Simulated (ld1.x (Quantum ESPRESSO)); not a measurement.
Transferability test, ultrasoft potential for Tl (Z = 81)

ld1.x (Quantum ESPRESSO) 7.5 input, shortened:

```
&input
   title='Tl', zed=81., rel=1, dft='PBE', iswitch=3,
   config='[Xe] 4f14 5d10 6s2 6p1 6d-2'
 /
 &inputp
   pseudotype=3, tm=.true., lloc=-1, rcloc=1.75,
   nlcc=.true.
 /
5
6S  1  0   2.00   0.00  1.45  2.00  0.0
6S  1  0   0.00   0.05  1.45  2.00  0.0
6P  2  1   1.00   0.00  2.40  2.90  0.0
6P  2  1   0.00   3.75  2.40  2.90  0.0
6D  3  2  -2.00   0.50  1.85  2.40  0.0
 &test
   configts(1)='6s2 6p1'
 /
```

Energies are relative to the spin-unpolarised reference configuration 6s2 6p1; without spin polarisation the order of configurations can differ from experiment. Not all tests gave a result: test run stopped at test 4 of 7 (negative rho).

Its overlap operator is not positive definite in a basis up to 400 Ry (lowest eigenvalue d -2.02), so the file is unfit for use: the generalised eigenproblem breaks down once the basis is large enough, and its test numbers describe a broken file.

```tsv
valence configuration	charge	ΔE all-electron (eV)	error AE − PS (meV)
6s2 6p0	+1	5.167	-31
6s1 6p0	+2	25.947	-406
6s2 6p0.5	+0.5	1.853	-4.9
```

A Bessel basis up to 400 Ry misses an occupied level by 0.18 Ry, so cutoffs were not judged. Note: ghost state, extra bound levels that the all-electron valence spectrum of the same l lacks: s at -36.9 eV (d not tested) (other channels not judged).

Cost: the run behind this took 1.3 s of wall time on one thread (processor not recorded).
